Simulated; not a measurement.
## Molecular dynamics of H3N + H7OSi2, charge +1

input.yaml

```yaml
crystal:
  periodic: [false, false, false]
  atoms:
    - { symbol: "N", position_ang: [-0.279916, 0.582215, -1.981886] }
    - { symbol: H, position_ang: [-1.021074, 1.341301, -2.140966] }
    - { symbol: H, position_ang: [-0.613, -0.280378, -2.488821] }
    - { symbol: H, position_ang: [0.004245, 0.225536, -0.71522] }
    - { symbol: H, position_ang: [0.567639, 0.920146, -2.450613] }
    - { symbol: Si, position_ang: [-0.398264, -1.418098, 1.041296] }
    - { symbol: O, position_ang: [0.416051, -0.088306, 0.220177] }
    - { symbol: Si, position_ang: [0.859709, 1.120975, 1.413329] }
    - { symbol: H, position_ang: [0.772706, -2.105518, 1.652746] }
    - { symbol: H, position_ang: [-1.098185, -2.182331, 0.025474] }
    - { symbol: H, position_ang: [-1.475396, -0.746028, 1.894183] }
    - { symbol: H, position_ang: [1.222603, 0.425266, 2.597295] }
    - { symbol: H, position_ang: [-0.358697, 1.749473, 1.583922] }
    - { symbol: H, position_ang: [1.86128, 2.091968, 0.869449] }
total_charge: 1
basis:
  gaussian: { orbitals: STO-3G }
hamiltonian:
  xc: pbe
  dispersion: d4
md:
  timestep: 0.5
  n_steps: 266
  ensemble: nve
  temperature: 400.0
  initial_velocities: maxwell_boltzmann
  seed: 961157
  masses: [{ species: H, mass: 10.0 }]
scf:
  lower_state_search: "off"
```

Command:

```bash
$ dft run input.yaml --threads 1 --pin off --max-ram 2048MiB --backend cpu --events-out ev --progress --plain --runs-dir out
```

It goes on from the last frame of an earlier run, with new velocities.

Output, in part (one step line in 3, the closing report, with atoms numbered from 0; the dipole of an ion depends on the origin):

```
md step     0: t =     0.00 fs  T =   400.0 K  F+E_penalty+E_count = -19207.91476260 eV  E_kin = 0.620448 eV  conserved = -19207.29431461 eV  (13 SCF iters)
md step     3: t =     1.50 fs  T =   371.5 K  F+E_penalty+E_count = -19207.87038920 eV  E_kin = 0.576236 eV  conserved = -19207.29415323 eV  (12 SCF iters)
md step     6: t =     3.00 fs  T =   376.3 K  F+E_penalty+E_count = -19207.87791312 eV  E_kin = 0.583703 eV  conserved = -19207.29420975 eV  (12 SCF iters)
md step     9: t =     4.50 fs  T =   409.5 K  F+E_penalty+E_count = -19207.92969840 eV  E_kin = 0.635242 eV  conserved = -19207.29445632 eV  (12 SCF iters)
md step    12: t =     6.00 fs  T =   449.8 K  F+E_penalty+E_count = -19207.99245311 eV  E_kin = 0.697728 eV  conserved = -19207.29472504 eV  (12 SCF iters)
md step    15: t =     7.50 fs  T =   473.4 K  F+E_penalty+E_count = -19208.02921441 eV  E_kin = 0.734361 eV  conserved = -19207.29485368 eV  (13 SCF iters)
md step    18: t =     9.00 fs  T =   468.3 K  F+E_penalty+E_count = -19208.02120553 eV  E_kin = 0.726412 eV  conserved = -19207.29479392 eV  (13 SCF iters)
md step    21: t =    10.50 fs  T =   438.5 K  F+E_penalty+E_count = -19207.97485912 eV  E_kin = 0.680243 eV  conserved = -19207.29461632 eV  (13 SCF iters)
md step    24: t =    12.00 fs  T =   398.8 K  F+E_penalty+E_count = -19207.91301991 eV  E_kin = 0.618580 eV  conserved = -19207.29443945 eV  (13 SCF iters)
md step    27: t =    13.50 fs  T =   364.2 K  F+E_penalty+E_count = -19207.85924339 eV  E_kin = 0.564895 eV  conserved = -19207.29434866 eV  (13 SCF iters)
md step    30: t =    15.00 fs  T =   342.8 K  F+E_penalty+E_count = -19207.82604622 eV  E_kin = 0.531693 eV  conserved = -19207.29435365 eV  (13 SCF iters)
md step    33: t =    16.50 fs  T =   334.3 K  F+E_penalty+E_count = -19207.81297051 eV  E_kin = 0.518562 eV  conserved = -19207.29440890 eV  (13 SCF iters)
md step    36: t =    18.00 fs  T =   334.1 K  F+E_penalty+E_count = -19207.81266928 eV  E_kin = 0.518216 eV  conserved = -19207.29445346 eV  (13 SCF iters)
md step    39: t =    19.50 fs  T =   338.2 K  F+E_penalty+E_count = -19207.81910739 eV  E_kin = 0.524659 eV  conserved = -19207.29444801 eV  (13 SCF iters)
md step    42: t =    21.00 fs  T =   346.9 K  F+E_penalty+E_count = -19207.83247111 eV  E_kin = 0.538062 eV  conserved = -19207.29440897 eV  (12 SCF iters)
md step    45: t =    22.50 fs  T =   363.1 K  F+E_penalty+E_count = -19207.85761271 eV  E_kin = 0.563225 eV  conserved = -19207.29438729 eV  (12 SCF iters)
md step    48: t =    24.00 fs  T =   388.4 K  F+E_penalty+E_count = -19207.89685708 eV  E_kin = 0.602422 eV  conserved = -19207.29443542 eV  (12 SCF iters)
md step    51: t =    25.50 fs  T =   418.3 K  F+E_penalty+E_count = -19207.94333720 eV  E_kin = 0.648791 eV  conserved = -19207.29454670 eV  (12 SCF iters)
md step    54: t =    27.00 fs  T =   443.2 K  F+E_penalty+E_count = -19207.98213748 eV  E_kin = 0.687485 eV  conserved = -19207.29465255 eV  (13 SCF iters)
md step    57: t =    28.50 fs  T =   454.3 K  F+E_penalty+E_count = -19207.99938007 eV  E_kin = 0.704700 eV  conserved = -19207.29467977 eV  (12 SCF iters)
md step    60: t =    30.00 fs  T =   449.6 K  F+E_penalty+E_count = -19207.99194735 eV  E_kin = 0.697341 eV  conserved = -19207.29460606 eV  (13 SCF iters)
md step    63: t =    31.50 fs  T =   435.9 K  F+E_penalty+E_count = -19207.97062746 eV  E_kin = 0.676157 eV  conserved = -19207.29447062 eV  (13 SCF iters)
md step    66: t =    33.00 fs  T =   425.6 K  F+E_penalty+E_count = -19207.95444561 eV  E_kin = 0.660091 eV  conserved = -19207.29435471 eV  (13 SCF iters)
md step    69: t =    34.50 fs  T =   428.7 K  F+E_penalty+E_count = -19207.95936192 eV  E_kin = 0.665030 eV  conserved = -19207.29433239 eV  (13 SCF iters)
md step    72: t =    36.00 fs  T =   447.5 K  F+E_penalty+E_count = -19207.98847419 eV  E_kin = 0.694058 eV  conserved = -19207.29441662 eV  (13 SCF iters)
md step    75: t =    37.50 fs  T =   474.3 K  F+E_penalty+E_count = -19208.03021310 eV  E_kin = 0.735659 eV  conserved = -19207.29455410 eV  (12 SCF iters)
md step    78: t =    39.00 fs  T =   497.0 K  F+E_penalty+E_count = -19208.06552272 eV  E_kin = 0.770858 eV  conserved = -19207.29466460 eV  (12 SCF iters)
md step    81: t =    40.50 fs  T =   505.8 K  F+E_penalty+E_count = -19208.07923147 eV  E_kin = 0.784547 eV  conserved = -19207.29468402 eV  (13 SCF iters)
md step    84: t =    42.00 fs  T =   498.9 K  F+E_penalty+E_count = -19208.06847005 eV  E_kin = 0.773863 eV  conserved = -19207.29460735 eV  (13 SCF iters)
md step    87: t =    43.50 fs  T =   482.6 K  F+E_penalty+E_count = -19208.04302029 eV  E_kin = 0.748529 eV  conserved = -19207.29449142 eV  (13 SCF iters)
md step    90: t =    45.00 fs  T =   466.5 K  F+E_penalty+E_count = -19208.01795110 eV  E_kin = 0.723543 eV  conserved = -19207.29440831 eV  (13 SCF iters)
md step    93: t =    46.50 fs  T =   457.5 K  F+E_penalty+E_count = -19208.00407349 eV  E_kin = 0.709676 eV  conserved = -19207.29439705 eV  (12 SCF iters)
md step    96: t =    48.00 fs  T =   456.6 K  F+E_penalty+E_count = -19208.00270652 eV  E_kin = 0.708261 eV  conserved = -19207.29444588 eV  (12 SCF iters)
md step    99: t =    49.50 fs  T =   459.7 K  F+E_penalty+E_count = -19208.00759984 eV  E_kin = 0.713100 eV  conserved = -19207.29450012 eV  (13 SCF iters)
md step   102: t =    51.00 fs  T =   462.5 K  F+E_penalty+E_count = -19208.01188015 eV  E_kin = 0.717371 eV  conserved = -19207.29450900 eV  (13 SCF iters)
md step   105: t =    52.50 fs  T =   464.3 K  F+E_penalty+E_count = -19208.01470867 eV  E_kin = 0.720246 eV  conserved = -19207.29446288 eV  (13 SCF iters)
md step   108: t =    54.00 fs  T =   469.2 K  F+E_penalty+E_count = -19208.02217537 eV  E_kin = 0.727763 eV  conserved = -19207.29441242 eV  (13 SCF iters)
md step   111: t =    55.50 fs  T =   481.0 K  F+E_penalty+E_count = -19208.04049152 eV  E_kin = 0.746062 eV  conserved = -19207.29442917 eV  (13 SCF iters)
md step   114: t =    57.00 fs  T =   497.9 K  F+E_penalty+E_count = -19208.06688326 eV  E_kin = 0.772357 eV  conserved = -19207.29452604 eV  (13 SCF iters)
md step   117: t =    58.50 fs  T =   511.5 K  F+E_penalty+E_count = -19208.08800342 eV  E_kin = 0.793366 eV  conserved = -19207.29463732 eV  (12 SCF iters)
md step   120: t =    60.00 fs  T =   512.0 K  F+E_penalty+E_count = -19208.08887661 eV  E_kin = 0.794199 eV  conserved = -19207.29467794 eV  (12 SCF iters)
md step   123: t =    61.50 fs  T =   496.0 K  F+E_penalty+E_count = -19208.06404666 eV  E_kin = 0.769424 eV  conserved = -19207.29462239 eV  (12 SCF iters)
md step   126: t =    63.00 fs  T =   468.5 K  F+E_penalty+E_count = -19208.02124544 eV  E_kin = 0.726736 eV  conserved = -19207.29450941 eV  (12 SCF iters)
md step   129: t =    64.50 fs  T =   439.7 K  F+E_penalty+E_count = -19207.97646544 eV  E_kin = 0.682069 eV  conserved = -19207.29439650 eV  (12 SCF iters)
md step   132: t =    66.00 fs  T =   420.1 K  F+E_penalty+E_count = -19207.94599000 eV  E_kin = 0.651666 eV  conserved = -19207.29432422 eV  (12 SCF iters)
md step   135: t =    67.50 fs  T =   416.5 K  F+E_penalty+E_count = -19207.94035072 eV  E_kin = 0.646032 eV  conserved = -19207.29431877 eV  (13 SCF iters)
md step   138: t =    69.00 fs  T =   429.8 K  F+E_penalty+E_count = -19207.96108097 eV  E_kin = 0.666701 eV  conserved = -19207.29437965 eV  (13 SCF iters)
md step   141: t =    70.50 fs  T =   454.6 K  F+E_penalty+E_count = -19207.99958597 eV  E_kin = 0.705084 eV  conserved = -19207.29450185 eV  (13 SCF iters)
md step   144: t =    72.00 fs  T =   479.9 K  F+E_penalty+E_count = -19208.03906548 eV  E_kin = 0.744427 eV  conserved = -19207.29463892 eV  (14 SCF iters)
md step   147: t =    73.50 fs  T =   494.1 K  F+E_penalty+E_count = -19208.06113854 eV  E_kin = 0.766417 eV  conserved = -19207.29472145 eV  (13 SCF iters)
md step   150: t =    75.00 fs  T =   490.1 K  F+E_penalty+E_count = -19208.05485806 eV  E_kin = 0.760149 eV  conserved = -19207.29470927 eV  (13 SCF iters)
md step   153: t =    76.50 fs  T =   468.8 K  F+E_penalty+E_count = -19208.02178552 eV  E_kin = 0.727159 eV  conserved = -19207.29462618 eV  (13 SCF iters)
md step   156: t =    78.00 fs  T =   437.3 K  F+E_penalty+E_count = -19207.97282318 eV  E_kin = 0.678287 eV  conserved = -19207.29453598 eV  (13 SCF iters)
md step   159: t =    79.50 fs  T =   403.3 K  F+E_penalty+E_count = -19207.92005741 eV  E_kin = 0.625579 eV  conserved = -19207.29447800 eV  (13 SCF iters)
md step   162: t =    81.00 fs  T =   372.1 K  F+E_penalty+E_count = -19207.87163545 eV  E_kin = 0.577196 eV  conserved = -19207.29443932 eV  (12 SCF iters)
md step   165: t =    82.50 fs  T =   347.3 K  F+E_penalty+E_count = -19207.83312489 eV  E_kin = 0.538729 eV  conserved = -19207.29439584 eV  (13 SCF iters)
md step   168: t =    84.00 fs  T =   332.7 K  F+E_penalty+E_count = -19207.81039243 eV  E_kin = 0.516034 eV  conserved = -19207.29435880 eV  (13 SCF iters)
md step   171: t =    85.50 fs  T =   331.1 K  F+E_penalty+E_count = -19207.80796819 eV  E_kin = 0.513602 eV  conserved = -19207.29436627 eV  (12 SCF iters)
md step   174: t =    87.00 fs  T =   341.6 K  F+E_penalty+E_count = -19207.82427587 eV  E_kin = 0.529848 eV  conserved = -19207.29442767 eV  (12 SCF iters)
md step   177: t =    88.50 fs  T =   358.5 K  F+E_penalty+E_count = -19207.85053545 eV  E_kin = 0.556032 eV  conserved = -19207.29450373 eV  (13 SCF iters)
md step   180: t =    90.00 fs  T =   374.7 K  F+E_penalty+E_count = -19207.87576829 eV  E_kin = 0.581219 eV  conserved = -19207.29454902 eV  (13 SCF iters)
md step   183: t =    91.50 fs  T =   385.7 K  F+E_penalty+E_count = -19207.89282380 eV  E_kin = 0.598271 eV  conserved = -19207.29455315 eV  (13 SCF iters)
md step   186: t =    93.00 fs  T =   390.5 K  F+E_penalty+E_count = -19207.90024375 eV  E_kin = 0.605709 eV  conserved = -19207.29453443 eV  (12 SCF iters)
md step   189: t =    94.50 fs  T =   390.5 K  F+E_penalty+E_count = -19207.90025936 eV  E_kin = 0.605746 eV  conserved = -19207.29451296 eV  (12 SCF iters)
md step   192: t =    96.00 fs  T =   387.8 K  F+E_penalty+E_count = -19207.89607012 eV  E_kin = 0.601571 eV  conserved = -19207.29449913 eV  (14 SCF iters)
md step   195: t =    97.50 fs  T =   384.0 K  F+E_penalty+E_count = -19207.89007205 eV  E_kin = 0.595573 eV  conserved = -19207.29449918 eV  (13 SCF iters)
md step   198: t =    99.00 fs  T =   379.3 K  F+E_penalty+E_count = -19207.88279716 eV  E_kin = 0.588282 eV  conserved = -19207.29451532 eV  (12 SCF iters)
md step   201: t =   100.50 fs  T =   372.7 K  F+E_penalty+E_count = -19207.87266726 eV  E_kin = 0.578133 eV  conserved = -19207.29453457 eV  (13 SCF iters)
md step   204: t =   102.00 fs  T =   363.2 K  F+E_penalty+E_count = -19207.85787727 eV  E_kin = 0.563351 eV  conserved = -19207.29452616 eV  (13 SCF iters)
md step   207: t =   103.50 fs  T =   352.1 K  F+E_penalty+E_count = -19207.84059765 eV  E_kin = 0.546133 eV  conserved = -19207.29446483 eV  (13 SCF iters)
md step   210: t =   105.00 fs  T =   345.3 K  F+E_penalty+E_count = -19207.82993381 eV  E_kin = 0.535559 eV  conserved = -19207.29437440 eV  (13 SCF iters)
md step   213: t =   106.50 fs  T =   350.8 K  F+E_penalty+E_count = -19207.83839721 eV  E_kin = 0.544068 eV  conserved = -19207.29432943 eV  (13 SCF iters)
md step   216: t =   108.00 fs  T =   372.5 K  F+E_penalty+E_count = -19207.87211610 eV  E_kin = 0.577731 eV  conserved = -19207.29438509 eV  (13 SCF iters)
md step   219: t =   109.50 fs  T =   405.7 K  F+E_penalty+E_count = -19207.92381109 eV  E_kin = 0.629303 eV  conserved = -19207.29450782 eV  (13 SCF iters)
md step   222: t =   111.00 fs  T =   439.9 K  F+E_penalty+E_count = -19207.97697469 eV  E_kin = 0.682366 eV  conserved = -19207.29460886 eV  (13 SCF iters)
md step   225: t =   112.50 fs  T =   465.9 K  F+E_penalty+E_count = -19208.01726415 eV  E_kin = 0.722626 eV  conserved = -19207.29463844 eV  (12 SCF iters)
md step   228: t =   114.00 fs  T =   480.3 K  F+E_penalty+E_count = -19208.03965245 eV  E_kin = 0.745042 eV  conserved = -19207.29461021 eV  (12 SCF iters)
md step   231: t =   115.50 fs  T =   485.0 K  F+E_penalty+E_count = -19208.04681770 eV  E_kin = 0.752243 eV  conserved = -19207.29457456 eV  (12 SCF iters)
md step   234: t =   117.00 fs  T =   482.8 K  F+E_penalty+E_count = -19208.04350346 eV  E_kin = 0.748948 eV  conserved = -19207.29455505 eV  (12 SCF iters)
md step   237: t =   118.50 fs  T =   475.9 K  F+E_penalty+E_count = -19208.03276103 eV  E_kin = 0.738210 eV  conserved = -19207.29455139 eV  (12 SCF iters)
md step   240: t =   120.00 fs  T =   464.8 K  F+E_penalty+E_count = -19208.01555876 eV  E_kin = 0.721007 eV  conserved = -19207.29455151 eV  (13 SCF iters)
md step   243: t =   121.50 fs  T =   449.8 K  F+E_penalty+E_count = -19207.99216295 eV  E_kin = 0.697618 eV  conserved = -19207.29454466 eV  (13 SCF iters)
md step   246: t =   123.00 fs  T =   431.4 K  F+E_penalty+E_count = -19207.96366584 eV  E_kin = 0.669143 eV  conserved = -19207.29452285 eV  (13 SCF iters)
md step   249: t =   124.50 fs  T =   411.9 K  F+E_penalty+E_count = -19207.93333870 eV  E_kin = 0.638861 eV  conserved = -19207.29447765 eV  (13 SCF iters)
md step   252: t =   126.00 fs  T =   395.4 K  F+E_penalty+E_count = -19207.90772403 eV  E_kin = 0.613310 eV  conserved = -19207.29441404 eV  (12 SCF iters)
md step   255: t =   127.50 fs  T =   387.8 K  F+E_penalty+E_count = -19207.89582954 eV  E_kin = 0.601464 eV  conserved = -19207.29436543 eV  (12 SCF iters)
md step   258: t =   129.00 fs  T =   393.1 K  F+E_penalty+E_count = -19207.90416710 eV  E_kin = 0.609781 eV  conserved = -19207.29438575 eV  (12 SCF iters)
md step   261: t =   130.50 fs  T =   409.4 K  F+E_penalty+E_count = -19207.92952898 eV  E_kin = 0.635031 eV  conserved = -19207.29449830 eV  (12 SCF iters)
md step   264: t =   132.00 fs  T =   427.1 K  F+E_penalty+E_count = -19207.95709036 eV  E_kin = 0.662456 eV  conserved = -19207.29463430 eV  (12 SCF iters)
md step   266: t =   133.00 fs  T =   433.7 K  F+E_penalty+E_count = -19207.96736474 eV  E_kin = 0.672673 eV  conserved = -19207.29469155 eV  (12 SCF iters)
Total energy: -19207.96739214 eV, -705.8797820331 hartree
Atom 0 at    -0.051388     0.392869    -1.857574 Å, force    -0.269469     0.792829     0.755752 eV/Å
Atom 1 at    -0.702400     1.203829    -2.016553 Å, force     0.123739     0.320666    -0.512797 eV/Å
Atom 2 at    -0.557322    -0.436477    -2.207657 Å, force    -0.524150    -0.992942    -0.465662 eV/Å
Atom 3 at     0.117691     0.322645    -0.554483 Å, force    -0.048235    -0.456361    -0.781005 eV/Å
Atom 4 at     0.801707     0.491580    -2.445725 Å, force     0.525459     0.354112    -0.446321 eV/Å
Atom 5 at    -0.568550    -1.452827     0.881126 Å, force     0.073673    -0.465658     1.227045 eV/Å
Atom 6 at     0.138667     0.098188     0.525135 Å, force    -0.520968    -0.250445     0.773897 eV/Å
Atom 7 at     0.809999     1.367071     1.499300 Å, force     1.659260    -0.139999    -2.364511 eV/Å
Atom 8 at     0.616331    -2.266712     1.091140 Å, force     0.029552    -0.348862    -0.275531 eV/Å
Atom 9 at    -1.345845    -1.768688    -0.318342 Å, force     0.126601     0.044981     0.189945 eV/Å
Atom 10 at    -1.335002    -1.556887     2.170449 Å, force     0.295760     0.620141    -0.973548 eV/Å
Atom 11 at     1.831633     0.711986     2.280228 Å, force    -0.081770     0.017616     0.839097 eV/Å
Atom 12 at    -0.356802     2.006944     1.981520 Å, force    -0.631110     0.731676     0.967027 eV/Å
Atom 13 at     1.533676     2.104438     0.393234 Å, force    -0.758343    -0.227756     1.066611 eV/Å
Dipole moment:    -0.153952     0.223856    -0.816432 e Å
```

The run went to its last step. The conserved energy stayed within 0.039 meV per atom of its start (net change -0.027 meV per atom), so the integration is sound. A run of 0.13 ps of so small a system gives no equilibrium averages. Limits of this set-up: minimal basis.

The same pairs are bonded in the first frame and the last. Pairs count as bonded within 1.25 times the sum of covalent radii (0.12 Å more for H–H).

Last frame:

```xyz
14
Properties=species:S:1:pos:R:3
N -0.051 0.393 -1.858
H -0.702 1.204 -2.017
H -0.557 -0.436 -2.208
H 0.118 0.323 -0.554
H 0.802 0.492 -2.446
Si -0.569 -1.453 0.881
O 0.139 0.098 0.525
Si 0.810 1.367 1.499
H 0.616 -2.267 1.091
H -1.346 -1.769 -0.318
H -1.335 -1.557 2.170
H 1.832 0.712 2.280
H -0.357 2.007 1.982
H 1.534 2.104 0.393
```

Time of the run: 5.9 min on 1 thread of AMD EPYC 7B13 (Zen 3) (shared host), peak memory 0.11 GiB.
